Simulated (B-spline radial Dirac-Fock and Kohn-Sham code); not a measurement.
Model: ΔSCF Dirac-Fock with Breit, self-energy and vacuum polarisation, finite nucleus, configuration average. Program: an atomic code on a B-spline grid. Free neutral atoms.

Question: Order these X-ray lines by photon energy, lowest first.
A. Tl Lα1
B. Th Lβ7
C. Tc Kβ2'
D. Bi Lη
E. Fr Lβ15
F. At Lη

Answer: A (10266.8 eV), D (11704.6 eV), F (12457.2 eV), E (14422.0 eV), B (16001.7 eV), C (21004.0 eV).

Values without a named source are computed, but for edge energies of neutral atoms, which are taken from tables.
